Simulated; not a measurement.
A set of 12 reactions (substitution), with CCSD(T)/CBS values in kJ/mol:

```csv
reaction,ΔE
`BC(C)(Cl)Cl` + HCl → `CC(Cl)(Cl)Cl` + BH₃,99.0
`COCCF` + `N=C=N` → `COCN=C=N` + `CF`,22.2
`C=CC(=O)OC` + `BNC` → `BN(C)C=C` + `COC=O`,25.6
`C[SiH]1NC1(F)F` + `[NH2][Zr]([F])([F])[F]` → `C[NH][Zr]([F])([F])[F]` + `FC1(F)N[SiH2]1`,92.0
`ClC1C[SiH2]O1` + HI → `IC1C[SiH2]O1` + HCl,-12.1
`BN([SiH2]C)[Si](C)(C)C` + `CSCO` → `COCSC` + `BN([SiH2]C)[SiH](C)C`,88.7
`[AlH2][CH2][SiH2][GeH3]` + `BN[SiH3]` → `BN([SiH3])[CH2][AlH2]` + `[SiH3][GeH3]`,81.4
`[SiH3]C1(Cl)O[SiH2]1` + H–F → `FC1([SiH3])O[SiH2]1` + HCl,27.4
`OCCCCCCO` + H₂S → `OCCCS` + `CCCO`,9.7
`C[CH](C)[Ge][Cl]` + `C[Si]O` → `CO[Si]C` + `C[CH2][Ge][Cl]`,56.9
`C=C=C(C)N` + `[AlH2][SH]` → `C[S][AlH2]` + `C=C=CN`,36.6
`CC(C)(C)C[Si](F)(F)F` + `O=CO` → `CC(C)(C)OC=O` + `C[Si](F)(F)F`,9.4
```

Gas-phase electronic energies from the program, PBE0-D4/def2-TZVP geometries. CCSD(T)/CBS is the MP2 limit (def2-TZVPP, def2-QZVPP) plus CCSD(T) − MP2 in def2-TZVPP, frozen cores. This one scheme is used for every species. DFT in def2-TZVPP. B3LYP here is the variant with VWN-RPA as its local correlation; programs differ in this. Elements past krypton have def2 core potentials. For Ge, I, Zr outer-core shells are correlated without core-valence functions, which leaves a few kJ/mol of doubt a bond. Scalar relativity is left out up to krypton. One conformer a species, not always the lowest. Close contacts that the SMILES don't draw, and that count in the energies: Cl···B 2.11 Å in `BC(C)(Cl)Cl`; H···Al 1.95 Å in `BN([SiH3])[CH2][AlH2]`.

**Question.** Give the mean, mean absolute and largest difference (level minus CCSD(T)/CBS, kJ/mol) for: PBE-D4, r2SCAN-D4, PBE0-D4, B3LYP-D4, ωB97M-V, PBE, r2SCAN, PBE0, B3LYP, HF/def2-TZVPP, CCSD(T)/def2-TZVPP, SCS-MP2/def2-QZVPP, MP2/CBS(def2), CCSD/CBS(def2). (Estimate.)

**Answer.** The calculation gave: 
| level | mean | mean absolute | largest |
| --- | --- | --- | --- |
| PBE-D4 | -1.9 | 5.5 | 16.2 |
| r2SCAN-D4 | -0.8 | 4.9 | -14.7 |
| PBE0-D4 | 0.0 | 3.8 | 12.2 |
| B3LYP-D4 | -4.0 | 5.1 | -12.7 |
| ωB97M-V | 0.3 | 3.7 | -13.3 |
| PBE | -3.1 | 7.0 | 16.6 |
| r2SCAN | -1.3 | 5.7 | -15.8 |
| PBE0 | -1.1 | 5.1 | -13.1 |
| B3LYP | -5.8 | 8.4 | -21.4 |
| HF/def2-TZVPP | -7.0 | 11.6 | -24.4 |
| CCSD(T)/def2-TZVPP | -0.5 | 2.9 | -6.6 |
| SCS-MP2/def2-QZVPP | -1.7 | 2.5 | -8.0 |
| MP2/CBS(def2) | 2.1 | 4.9 | 14.0 |
| CCSD/CBS(def2) | -0.2 | 1.4 | -3.3 |

The largest T1 diagnostic in the set is 0.017, for `N=C=N` (customary mark 0.02).

CCSD(T)/CBS is a level of theory with its own doubt, and the functionals carry their triple-zeta basis error, so these figures describe this set and don't rank the functionals.

Wall times of runs on species here (2 to 24 atoms): PBE-D4/def2-TZVPP single point (46 runs), 0.2 to 9.5 s each on 2 to 5 threads, plus one NVIDIA H100 GPU for 5 of the runs; B3LYP-D4/def2-TZVPP single point (46 runs), 0.25 to 11 s each on 2 to 5 threads, plus one NVIDIA H100 GPU for 5 of the runs; MP2/def2-QZVPP single point (36 runs), 4.6 to 44 s each on 2 to 5 threads, plus one NVIDIA H100 GPU for 5 of the runs; PBE0-D4/def2-TZVP vibrational analysis (36 runs), 1.2 s to 3.6 min each on 2 to 4 threads. They ran on various AMD EPYC, Arm Neoverse and Intel Xeon processors (where recorded). Some hosts and some GPUs were shared with other jobs. The program was a development build.
